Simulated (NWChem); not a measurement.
System: BNH$_{6}$; SMILES of its parts B.N

```xyz
8

B      0.0000     0.0000     0.9161
H      0.8345     0.8345     1.2417
H     -1.1400     0.3055     1.2417
H      0.3055    -1.1400     1.2417
N      0.0000     0.0000    -0.7196
H      0.9188    -0.2462    -1.0894
H     -0.2462     0.9188    -1.0894
H     -0.6726    -0.6726    -1.0894
```
Atoms are numbered in this order, from 1.

Computed with NWChem. Pople sets run with spherical d functions. Medium grid unless said otherwise, to which SCAN and Minnesota functionals are sensitive. All runs use the structure optimised with PBE0/def2-SVP. Hybrids' shares of exact exchange are those that their runs print; pure functionals count as 0. The functionals differ in more than this share.

```
row             share of exact exchange  orbital gap (eV)
--------------  -----------------------  ----------------
PBE/6-31G*                         0.00              6.13
MN15-L/6-31G*                      0.00              7.40
B3LYP/6-31G*                       0.20              7.94
B97-2/6-31G*                       0.21              8.35
r2SCAN0/6-31G*                     0.25          withheld
MN15/6-31G*                        0.44             10.20
```

Task: Fit a straight line of the last column on the one before it, predict the withheld value, and compare with the run.

Result: 
1. Means of the 5 shown rows: x = 0.170, y = 8.004. Slope Σ(x − x̄)(y − ȳ)/Σ(x − x̄)² = 1.026/0.1332 = 7.703; intercept 6.694.
2. The shown rows scatter about the line by 0.429 (root mean square); the largest residual is +0.71, at MN15-L/6-31G*.
3. At x = 0.25 (r2SCAN0/6-31G*; inside the shown range) the line gives 8.62.
4. The run gives 9.33, +0.71 from the line, 1.7 times the scatter.
